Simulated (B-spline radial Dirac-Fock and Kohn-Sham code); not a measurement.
# 2s emission of Rn²⁺

System: the Rn²⁺ ion in the configuration [Xe] 4f14 5d10 6s2 6p4, inside a Watson sphere of charge -2 and radius 2.4 Å (a model of the Madelung potential; inside it an electron's potential energy is raised by 12.0 eV).

Method: one-electron (LDA, Dirac) transition rates at Dirac-Fock energies. Computed with a radial finite-basis atomic code.

```tsv
line	multipole	energy (eV)	rate (s⁻¹)	share (%)
L1-L2	E1	724.9	3.86e+11	0.0146
L1-L3	E1	3443.8	1.03e+14	3.89
L1-M2	E1	13897.4	8.99e+14	34.1
L1-M3	E1	14518.3	9.09e+14	34.4
L1-M4	E2	15040.5	3.61e+13	1.37
L1-M5	E2	15168.4	5.40e+13	2.04
L1-N2	E1	17100.3	2.36e+14	8.93
L1-N3	E1	17257.6	2.64e+14	10.0
L1-N4	E2	17490.1	5.64e+12	0.214
L1-N5	E2	17519.4	9.00e+12	0.341
L1-O2	E1	17893.5	5.18e+13	1.96
L1-O3	E1	–	5.82e+13	2.21
L1-O4	E2	18006.5	8.56e+11	0.0324
L1-O5	E2	18011.0	1.37e+12	0.0519
L1-P2	E1	18050.7	5.43e+12	0.206
L1-P3	E1	18055.4	6.00e+12	0.227
```

The listed lines hold 100.0 % of the radiative rate. A dash stands for an energy that rests on an unreliable hole state. The radiative width is 1.74 eV in the length form and 1.75 eV in the velocity form; the two differ because the transition energies are not eigenvalue differences of the potential that gave the orbitals.
